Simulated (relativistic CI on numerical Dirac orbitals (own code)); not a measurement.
# Electric-dipole lines of Fl LX

Method of calculation: Dirac-Coulomb-Breit CI, orbitals from a KLI potential per configuration, model QED, unscaled Slater integrals (own radial code, finite nucleus).

Configuration list (outside the closed core [Ar] 3d10): 4s2 4p6 4d10 4f9, 4s2 4p6 4d9 4f10, 4s2 4p5 4d10 4f10, 4s2 4p6 4d10 4f7 5s2, 4s 4p6 4d10 4f10, 4p6 4d10 4f11, 4p6 4d10 4f10 5s, 4p6 4d10 4f9 5s2. Levels of other configurations are missing.

| λ vac (Å) | Lower | Upper | A (s⁻¹) | log gf | S velocity/length |
| --- | --- | --- | --- | --- | --- |
| 27.344 | 4s2 4p6 4d10 4f9 4K°_17/2 [12] | 4s2 4p6 4d9 4f10 4L_19/2 [200] | 2.91e+10 | -1.19 | 0.94 |
| 27.382 | 4s2 4p6 4d10 4f9 4M°_21/2 [13] | 4s2 4p6 4d9 4f10 4L_19/2 [200] | 4.65e+09 | -1.98 | 0.59 |
| 27.413 | 4s2 4p6 4d10 4f9 4L°_19/2 [14] | 4s2 4p6 4d9 4f10 4L_19/2 [200] | 6.60e+09 | -1.83 | 0.85 |
| 27.631 | 4s2 4p6 4d10 4f9 4M°_21/2 [13] | 4s2 4p6 4d9 4f10 6L_21/2 [199] | 1.67e+10 | -1.38 | 0.79 |
| 27.662 | 4s2 4p6 4d10 4f9 4L°_19/2 [14] | 4s2 4p6 4d9 4f10 6L_21/2 [199] | 1.50e+10 | -1.42 | 0.92 |
| 28.462 | 4s2 4p6 4d10 4f9 2L°_17/2 [30] | 4s2 4p6 4d9 4f10 4L_19/2 [200] | 3.26e+09 | -2.10 | 0.97 |
| 30.239 | 4s2 4p6 4d10 4f9 4K°_17/2 [53] | 4s2 4p6 4d9 4f10 4L_19/2 [200] | 7.68e+07 | -3.68 | 0.65 |
| 30.258 | 4s2 4p6 4d10 4f9 4M°_19/2 [54] | 4s2 4p6 4d9 4f10 4L_19/2 [200] | 5.13e+07 | -3.85 | 1.20 |
| 30.532 | 4s2 4p6 4d10 4f9 4L°_19/2 [59] | 4s2 4p6 4d9 4f10 4L_19/2 [200] | 7.33e+06 | -4.69 | 1.39 |
| 30.562 | 4s2 4p6 4d10 4f9 4M°_19/2 [54] | 4s2 4p6 4d9 4f10 6L_21/2 [199] | 5.29e+08 | -2.79 | 0.82 |
| 30.734 | 4s2 4p6 4d10 4f9 2L°_17/2 [66] | 4s2 4p6 4d9 4f10 4L_19/2 [200] | 5.46e+08 | -2.81 | 0.81 |
| 30.842 | 4s2 4p6 4d10 4f9 4L°_19/2 [59] | 4s2 4p6 4d9 4f10 6L_21/2 [199] | 2.36e+06 | -5.13 | 0.46 |
| 31.229 | 4s2 4p6 4d10 4f9 2L°_17/2 [80] | 4s2 4p6 4d9 4f10 4L_19/2 [200] | 3.57e+08 | -2.98 | 0.91 |
| 31.735 | 4s2 4p6 4d10 4f9 2M°_19/2 [89] | 4s2 4p6 4d9 4f10 4L_19/2 [200] | 7.83e+05 | -5.63 | 2.66 |
| 31.755 | 4s2 4p6 4d10 4f9 2M°_17/2 [91] | 4s2 4p6 4d9 4f10 4L_19/2 [200] | 3.28e+07 | -4.00 | 0.99 |
| 32.070 | 4s2 4p6 4d10 4f9 2M°_19/2 [89] | 4s2 4p6 4d9 4f10 6L_21/2 [199] | 1.00e+06 | -5.47 | 1.34 |
| 34.132 | 4s2 4p6 4d10 4f9 4M°_17/2 [128] | 4s2 4p6 4d9 4f10 4L_19/2 [200] | 1.54e+06 | -5.27 | 0.91 |
| 34.790 | 4s2 4p6 4d10 4f9 2M°_19/2 [143] | 4s2 4p6 4d9 4f10 4L_19/2 [200] | 1.66e+05 | -6.22 | 0.40 |
| 34.917 | 4s2 4p6 4d10 4f9 2O°_21/2 [135] | 4s2 4p6 4d9 4f10 6L_21/2 [199] | 4.75e+04 | -6.72 | 0.39 |
| 35.192 | 4s2 4p6 4d10 4f9 2M°_19/2 [143] | 4s2 4p6 4d9 4f10 6L_21/2 [199] | 3.01e+05 | -5.91 | 1.01 |
| 36.821 | 4s2 4p6 4d10 4f9 2L°_17/2 [168] | 4s2 4p6 4d9 4f10 4L_19/2 [200] | 2.83e+05 | -5.94 | 0.85 |

Terms are leading LS components. Brackets give the number of a level in order of energy, since labels repeat. The list gives strong lines, with weight on those to low levels, among the lowest 200 of 2768 levels, so that lines to higher ones, which can be the strongest, are missing. Levels whose partners in the same complex of configurations lie outside the list can be far off, and so can their lines. Rates are taken at the computed energies, electric ones in the length gauge. A velocity-to-length ratio far from 1 marks an uncertain rate.

At this charge energies of transitions that change n are usually good to better than 1 %, and those within a shell (Δn = 0) to a few per cent.

Problem. From the table, what is the radiative lifetime of 4s2 4p6 4d9 4f10 4L_19/2?

Solution. The listed rates from this level add up to about 4.46e+10 s⁻¹, 100 % of its decay; with all channels τ = 2.24e-11 s.

LS names give the leading component of a level, which can be under half, so a name can repeat, a term be missing and a line seem to break the LS rules.

Timing: the calculation behind this took 2.4 s of wall time on one thread (processor not recorded).
